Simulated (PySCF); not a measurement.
## Computed structure and properties of [Pr(NCS)4]−

System: [Pr(NCS)4]− (singlet in the valence; each metal's 4f electrons, 2 of them, lie in its core potential, out of spins and levels); start: template (Td). Method: PySCF 2.14.0, RKS PBE0, Pr lcecp-1-SVP with ECP48, N def2-SVP, C def2-SVP, S def2-SVP; non-relativistic Hamiltonian with scalar-relativistic core potentials where named; density fitting; no spin-orbit coupling.

Input of the relaxation:

```python
mol = gto.M(atom='''
Pr    -0.00000    -0.00000     0.00000
N      1.39330     1.39330     1.39330
C      2.08040     2.08040     2.08040
S      3.00990     3.00990     3.00990
N     -1.39330    -1.39330     1.39330
C     -2.08040    -2.08040     2.08040
S     -3.00990    -3.00990     3.00990
N      1.39330    -1.39330    -1.39330
C      2.08040    -2.08040    -2.08040
S      3.00990    -3.00990    -3.00990
N     -1.39330     1.39330    -1.39330
C     -2.08040     2.08040    -2.08040
S     -3.00990     3.00990    -3.00990''',
    basis={'Pr': 'lcecp-1-SVP', 'N': 'def2-SVP', 'C': 'def2-SVP', 'S': 'def2-SVP'},
    ecp={'Pr': 'lcecp-1-SVP'},
    charge=-1, spin=0)
mf = dft.RKS(mol, xc='PBE0')
mf.grids.atom_grid = (50, 194)  # f atoms: unpruned, at least (60, 302)
mf = mf.density_fit()  # fitting sets: Pr AutoAux, N def2-universal-JKFIT, C def2-universal-JKFIT, S def2-universal-JKFIT
mf.conv_tol = 1e-08; mf.max_cycle = 55
mf.kernel(dm0)  # dm0: converged density of the start geometry
# quasi-Newton relaxation in Cartesian coordinates to a largest gradient under 0.00045 Eh/bohr, steps kept in the point group
```

Run from Python with OMP_NUM_THREADS=4; the lines above give its settings. Where DIIS fails, smearing, a level shift and second-order steps follow.
It took 3.6 min on 4 threads of Intel(R) Xeon(R) Processor @ 2.50GHz (Skylake/Cascade Lake), on a shared host, from the converged density of the start.

Course of the relaxation:

| step | energy above end (eV) | largest force component within the symmetry (eV/Å) |
| --- | --- | --- |
| 0 | 0.0995 | 0.565 |
| 1 | 0.0359 | 0.337 |
| 2 | 0.0031 | 0.111 |
| 3 | 0.0002 | 0.051 |
| 4 | 0.0000 | 0.004 |

Relaxed geometry (Td):

```xyz
13

Pr    0.0000    0.0000    0.0000
N     1.3583    1.3583    1.3583
C     2.0479    2.0479    2.0479
S     2.9701    2.9701    2.9701
N    -1.3583   -1.3583    1.3583
C    -2.0479   -2.0479    2.0479
S    -2.9701   -2.9701    2.9701
N     1.3583   -1.3583   -1.3583
C     2.0479   -2.0479   -2.0479
S     2.9701   -2.9701   -2.9701
N    -1.3583    1.3583   -1.3583
C    -2.0479    2.0479   -2.0479
S    -2.9701    2.9701   -2.9701
```

| contact | Å |
| --- | --- |
| Pr1–N2 (NCS) | 2.353 |
| Pr1–N5 (NCS) | 2.353 |
| Pr1–N8 (NCS) | 2.353 |
| Pr1–N11 (NCS) | 2.353 |

On the finer grid (75, 302):

```json
{
  "HOMO": "-4.13 eV",
  "LUMO": "1.35 eV",
  "Dipole about the centre of mass": "0.00 D",
  "Set of Mulliken populations of Pr1 outside the core potential": "s 2.17, p 6.26, d 1.11, f 0.07",
  "D3(BJ) dispersion energy (not in the energies)": "-0.422 eV"
}
```

```csv
atom,Mulliken (e),Löwdin (e),spin (e)
Pr1,1.38,0.79,0.00
N2,-0.33,-0.25,0.00
C3,0.01,-0.12,0.00
S4,-0.27,-0.08,0.00
N5,-0.33,-0.25,0.00
C6,0.01,-0.12,0.00
S7,-0.27,-0.08,0.00
N8,-0.33,-0.25,0.00
C9,0.01,-0.12,0.00
S10,-0.27,-0.08,0.00
N11,-0.33,-0.25,0.00
C12,0.01,-0.12,0.00
S13,-0.27,-0.08,0.00
```

The 4f levels lie in the core potential and are missing. Their spin isn't counted.

On the grid (50, 194), as all that follows. Harmonic modes: a minimum within the noise of the softest modes; lowest 19 cm⁻¹ (negative: unstable), highest 2173 cm⁻¹, zero-point energy 1.140 eV.

Taking off one NCS (charge -1, singlet; the rest: singlet) in vacuum, both parts rigid, costs 4.17 eV; the small basis without counterpoise inflates it.

Rigid scan of NCS along the line from its metal, all other atoms held (where the atom bridges, its other bond changes as well):

distance to N2 (Å), energy (eV) and a bar:
```
     2.05      0.672 #########
     2.15      0.258 ###
     2.25      0.056 #
     2.35      0.000 
     2.45      0.044 #
     2.55      0.154 ##
     2.75      0.481 ######
     3.05      1.046 #############
     3.45      1.721 ######################
     3.95      2.352 ##############################
```

One start shape was tried, so this needn't be the lowest isomer.

An lcecp potential fixes the number of 4f electrons, so in runs with it no electron can move into or out of that shell.
